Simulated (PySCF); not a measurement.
AlBrH₂O, SMILES [AlH]([OH])[Br]. Atoms are numbered in the order given.

```xyz
5

Al    -0.5630    -1.1098     0.0000
H     -2.0761    -1.5021     0.0000
Br     0.0882     1.0511     0.0000
O      0.5956    -2.3349     0.0000
H      1.5417    -2.1802     0.0000
```

Geometry: r2SCAN-D4/def2-TZVP. One conformer was computed; it need not be the lowest.

The numbers are results of PBE/def2-TZVPD (PySCF), not measurements.

Mulliken values depend strongly on the basis, most of all with diffuse functions as here. ESP charges are fitted to the potential on shells at 1.4 to 2.0 van der Waals radii. Atomic charges (e):

```csv
atom,Mulliken,meta-Löwdin,ESP fit,IAO
Al1,0.36,0.82,0.72,0.91
H2,-0.03,___,-0.17,-0.19
Br3,-0.24,___,-0.26,-0.30
O4,-0.38,-0.75,-0.62,-0.80
H5,0.30,___,0.35,0.37
```

Q: Complete the blanks. (An estimate is asked for; the answer gives what the named calculation found.)

A: 
- H2, meta-Löwdin: -0.13
- Br3, meta-Löwdin: -0.30
- H5, meta-Löwdin: 0.35
